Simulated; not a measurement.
Sm, 62 electrons, occupied as [Xe] 4f6 6s2. Calculated with a radial shooting solver on a logarithmic mesh with Libxc functionals: Dirac Kohn-Sham, PBE, spin-unpolarised, spherical densities, finite nucleus; open shells are shared between the two j in proportion to 2j + 1; Fermi nuclear charge, rms radius 5.0819 fm.

Normalised radial functions P(r) = r R(r) (large component), r in bohr:

| r | 5s1/2 | 5d3/2 | 5d5/2 |
|---|---|---|---|
| 0.0008086 | 0.0332 | 0.0000 | 0.0000 |
| 0.0009413 | 0.0376 | 0.0000 | 0.0000 |
| 0.001105 | 0.0429 | 0.0000 | 0.0000 |
| 0.001286 | 0.0486 | 0.0000 | 0.0000 |
| 0.001509 | 0.0552 | 0.0000 | 0.0000 |
| 0.001757 | 0.0621 | 0.0000 | 0.0000 |
| 0.002045 | 0.0697 | 0.0000 | 0.0000 |
| 0.0024 | 0.0784 | 0.0000 | 0.0000 |
| 0.002794 | 0.0873 | 0.0000 | 0.0000 |
| 0.003253 | 0.0967 | 0.0001 | 0.0000 |
| 0.003817 | 0.1071 | 0.0001 | 0.0000 |
| 0.004444 | 0.1171 | 0.0001 | 0.0001 |
| 0.005215 | 0.1275 | 0.0002 | 0.0001 |
| 0.006071 | 0.1368 | 0.0003 | 0.0002 |
| 0.007068 | 0.1449 | 0.0004 | 0.0003 |
| 0.008294 | 0.1512 | 0.0006 | 0.0004 |
| 0.009656 | 0.1543 | 0.0009 | 0.0007 |
| 0.01124 | 0.1534 | 0.0013 | 0.0010 |
| 0.01319 | 0.1467 | 0.0019 | 0.0015 |
| 0.01536 | 0.1336 | 0.0028 | 0.0023 |
| 0.01802 | 0.1111 | 0.0042 | 0.0035 |
| 0.02098 | 0.0806 | 0.0061 | 0.0052 |
| 0.02442 | 0.0407 | 0.0089 | 0.0076 |
| 0.02866 | -0.0107 | 0.0129 | 0.0113 |
| 0.03337 | -0.0665 | 0.0183 | 0.0161 |
| 0.03916 | -0.1280 | 0.0259 | 0.0232 |
| 0.04558 | -0.1828 | 0.0356 | 0.0321 |
| 0.05307 | -0.2255 | 0.0479 | 0.0436 |
| 0.06227 | -0.2466 | 0.0640 | 0.0588 |
| 0.0725 | -0.2339 | 0.0819 | 0.0759 |
| 0.0844 | -0.1821 | 0.1015 | 0.0949 |
| 0.09904 | -0.0844 | 0.1222 | 0.1152 |
| 0.1153 | 0.0407 | 0.1389 | 0.1320 |
| 0.1353 | 0.1840 | 0.1490 | 0.1430 |
| 0.1575 | 0.2991 | 0.1467 | 0.1425 |
| 0.1834 | 0.3577 | 0.1284 | 0.1267 |
| 0.2152 | 0.3256 | 0.0883 | 0.0901 |
| 0.2505 | 0.1941 | 0.0307 | 0.0362 |
| 0.2916 | -0.0169 | -0.0410 | -0.0322 |
| 0.3422 | -0.2687 | -0.1210 | -0.1097 |
| 0.3984 | -0.4603 | -0.1866 | -0.1748 |
| 0.4676 | -0.5319 | -0.2275 | -0.2175 |
| 0.5443 | -0.4321 | -0.2260 | -0.2203 |
| 0.6337 | -0.1770 | -0.1793 | -0.1796 |
| 0.7436 | 0.1947 | -0.0848 | -0.0925 |
| 0.8657 | 0.5545 | 0.0363 | 0.0218 |
| 1.016 | 0.8457 | 0.1789 | 0.1586 |
| 1.183 | 0.9835 | 0.3110 | 0.2872 |
| 1.377 | 0.9742 | 0.4242 | 0.3995 |
| 1.616 | 0.8362 | 0.5110 | 0.4878 |
| 1.881 | 0.6385 | 0.5568 | 0.5373 |
| 2.19 | 0.4326 | 0.5680 | 0.5536 |
| 2.57 | 0.2517 | 0.5488 | 0.5407 |
| 2.992 | 0.1318 | 0.5096 | 0.5075 |
| 3.511 | 0.0574 | 0.4551 | 0.4589 |
| 4.087 | 0.0223 | 0.3949 | 0.4034 |
| 4.758 | 0.0072 | 0.3277 | 0.3395 |
| 5.583 | 0.0018 | 0.2536 | 0.2671 |
| 6.5 | 0.0004 | 0.1868 | 0.2003 |
| 7.567 | 0.0001 | 0.1293 | 0.1414 |
| 8.88 | 0.0000 | 0.0810 | 0.0908 |
| 10.34 | 0.0000 | 0.0473 | 0.0544 |
| 12.13 | 0.0000 | 0.0240 | 0.0284 |
| 14.12 | 0.0000 | 0.0111 | 0.0137 |

5s1/2: eigenvalue -43.196 eV, 4 radial nodes at r = 0.0278, 0.110, 0.288, 0.686 bohr, <r> = 1.41 bohr, 90 % of the charge inside 2.04 bohr. 5d3/2 (empty): eigenvalue -1.792 eV, 2 radial nodes at r = 0.268, 0.829 bohr, <r> = 3.27 bohr, 90 % of the charge inside 5.49 bohr. 5d5/2 (empty): eigenvalue -1.614 eV, 2 radial nodes at r = 0.272, 0.843 bohr, <r> = 3.40 bohr, 90 % of the charge inside 5.73 bohr.

The run behind this took 0.24 s (wall time) on one thread (processor not recorded).
